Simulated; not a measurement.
The curium ion Cm9+, configuration [Xe] 4f14 5d10 5f(5/2: 2, 7/2: 0) 6s1 6p6 (not the ground configuration).

Method: Dirac Kohn-Sham, PBE, spin-unpolarised, spherical densities, finite nucleus; Fermi nuclear charge, rms radius 5.8153 fm; computed with a radial shooting solver on a logarithmic mesh with Libxc functionals.

Energy parts (Ry):
total: -62636.8943
kinetic: 78481.4071
electron-nucleus: -162361.2832
Hartree: 22267.8019
exchange-correlation: -1024.8202

Orbitals (lengths in bohr, moments of r in powers of bohr; <r^-3> diverges for s and p1/2):
| orbital | occ. | eigenvalue (Ry) | <r^4> | <r> | <r^-3> |
|---|---|---|---|---|---|
| 1s1/2 | 2 | -9444.992 | 1.560e-07 | 0.01281 | - |
| 2s1/2 | 2 | -1802.031 | 0.00002069 | 0.05291 | - |
| 2p1/2 | 2 | -1742.788 | 0.00001164 | 0.04254 | - |
| 2p3/2 | 4 | -1394.507 | 0.00002369 | 0.05334 | 41290 |
| 3s1/2 | 2 | -469.3850 | 0.0007343 | 0.1380 | - |
| 3p1/2 | 2 | -441.8735 | 0.0006163 | 0.1292 | - |
| 3p3/2 | 4 | -360.7289 | 0.001032 | 0.1486 | 10440 |
| 3d3/2 | 4 | -316.9770 | 0.0006460 | 0.1278 | 1865 |
| 3d5/2 | 6 | -300.9228 | 0.0007468 | 0.1334 | 1398 |
| 4s1/2 | 2 | -130.6397 | 0.01455 | 0.2986 | - |
| 4p1/2 | 2 | -117.9778 | 0.01462 | 0.2960 | - |
| 4p3/2 | 4 | -96.34382 | 0.02321 | 0.3335 | 2823 |
| 4d3/2 | 4 | -76.17057 | 0.02371 | 0.3284 | 478.2 |
| 4d5/2 | 6 | -72.24792 | 0.02685 | 0.3394 | 348.4 |
| 4f5/2 | 6 | -45.70787 | 0.02641 | 0.3245 | 88.46 |
| 4f7/2 | 8 | -44.64683 | 0.02803 | 0.3298 | 82.32 |
| 5s1/2 | 2 | -37.81404 | 0.2424 | 0.6111 | - |
| 5p1/2 | 2 | -32.69061 | 0.2817 | 0.6309 | - |
| 5p3/2 | 4 | -27.20073 | 0.4408 | 0.7064 | 718.0 |
| 5d3/2 | 4 | -19.57581 | 0.6589 | 0.7702 | 105.4 |
| 5d5/2 | 6 | -18.72388 | 0.7440 | 0.7943 | 76.16 |
| 5f5/2 | 2 | -10.16681 | 2.021 | 0.9876 | 12.84 |
| 5f7/2 | 0 | -10.01732 | 2.135 | 1.002 | 11.90 |
| 6s1/2 | 1 | -13.17551 | 3.868 | 1.232 | - |
| 6p1/2 | 2 | -11.39057 | 5.087 | 1.316 | - |
| 6p3/2 | 4 | -10.06868 | 7.611 | 1.458 | 174.6 |

The highest occupied level is 6p3/2 at -136.99 eV. The electron density at the nucleus is 8.67e+06 e/bohr^3. Summed over all electrons, <r^2> = 32.50 bohr^2, which gives a Langevin (diamagnetic) susceptibility term of -25.7 x 10^-6 cm^3/mol.

Time and hardware: the calculation behind this took 0.17 s of wall time on one thread (processor not recorded).
